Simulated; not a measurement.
The numbers below are computed, except where a source is named.
Species: P5+. Configuration: [He] 2s1 2p6 3p1 (not the ground configuration). Level of theory: non-relativistic Kohn-Sham, BLYP, spin-unpolarised, spherical densities, point nucleus (a radial shooting solver on a logarithmic mesh with Libxc functionals).

Local quantities along the radius. ELF = 1/(1 + alpha^2) is the electron localisation function; alpha = (tau - tau_W)/tau_unif compares the Pauli kinetic energy density with that of the uniform gas; r v_xc is r times the local exchange-correlation potential (hartree bohr); -r V(r) is the screened charge that the Kohn-Sham potential presents (atomic units).

r (bohr)    ELF    alpha    r v_xc  -r V(r)
0.003336  1.000  0.01048  -0.08070    14.91
0.003761  1.000  0.01066  -0.08574    14.90
0.004207  1.000  0.01086  -0.09098    14.88
0.004743  1.000  0.01109  -0.09722    14.86
0.005305  1.000  0.01135   -0.1037    14.84
0.005981  1.000  0.01166   -0.1114    14.81
0.00669   1.000  0.01200   -0.1193    14.79
0.007543  1.000  0.01242   -0.1287    14.76
0.008437  1.000  0.01287   -0.1384    14.72
0.009513  1.000  0.01345   -0.1497    14.68
0.01064   1.000  0.01407   -0.1614    14.64
0.012     1.000  0.01487   -0.1751    14.59
0.01342   1.000  0.01575   -0.1890    14.53
0.01513   1.000  0.01688   -0.2052    14.46
0.01706   1.000  0.01825   -0.2227    14.39
0.01908   1.000  0.01980   -0.2402    14.31
0.02151   1.000  0.02186   -0.2604    14.22
0.02406   0.999  0.02424   -0.2803    14.13
0.02713   0.999  0.02745   -0.3028    14.01
0.03035   0.999  0.03127   -0.3246    13.90
0.03421   0.999  0.03657   -0.3487    13.76
0.03827   0.998  0.04308   -0.3716    13.61
0.04315   0.997  0.05244   -0.3962    13.45
0.04826   0.996  0.06436   -0.4187    13.27
0.05441   0.993  0.08221   -0.4418    13.07
0.06086   0.989   0.1060   -0.4618    12.87
0.06862   0.980   0.1431   -0.4810    12.64
0.07737   0.962   0.1989   -0.4972    12.39
0.08654   0.929   0.2774   -0.5092    12.14
0.09758   0.859   0.4047   -0.5186    11.85
0.1091    0.748   0.5809   -0.5243    11.57
0.1231    0.583   0.8466   -0.5279    11.25
0.1376    0.427    1.157   -0.5304    10.94
0.1552    0.311    1.490   -0.5339    10.59
0.1736    0.261    1.681   -0.5410    10.24
0.1957    0.267    1.656   -0.5593    9.873
0.2189    0.324    1.446   -0.5925    9.528
0.2468    0.430    1.151   -0.6432    9.162
0.2783    0.555   0.8945   -0.6976    8.794
0.3113    0.657   0.7227   -0.7429    8.447
0.3509    0.732   0.6043   -0.7807    8.078
0.3925    0.774   0.5403   -0.8038    7.744
0.4426    0.794   0.5093   -0.8138    7.404
0.495     0.793   0.5117   -0.8080    7.112
0.5582    0.766   0.5533   -0.7848    6.827
0.6243    0.703   0.6494   -0.7483    6.590
0.7039    0.566   0.8749   -0.6971    6.366
0.7873    0.360    1.334   -0.6454    6.185
0.8877    0.153    2.351   -0.5980    6.025
0.9929    0.064    3.824   -0.5693    5.909
1.119     0.040    4.877   -0.5462    5.806
1.262     0.052    4.263   -0.5268    5.718
1.412     0.093    3.116   -0.5220    5.658
1.592     0.155    2.331   -0.5094    5.597
1.78      0.186    2.091   -0.4848    5.539
2.007     0.169    2.221   -0.4545    5.484
2.245     0.122    2.688   -0.4325    5.447
2.532     0.067    3.728   -0.4248    5.431
2.832     0.030    5.653   -0.4255    5.428
3.193     0.010    10.04   -0.3875    5.388
3.571     0.003    19.59   -0.2840    5.284
4.026     0.000    46.90   -0.1999    5.200
4.504     0.000    124.1   -0.1624    5.162

On this mesh the ELF has minima near r = 0.17, 1.1 bohr, which separate the shells, and maxima near 0.44 (0.79), 1.8 (0.19).

The run behind this took 0.04 s of wall time on one thread (processor not recorded).
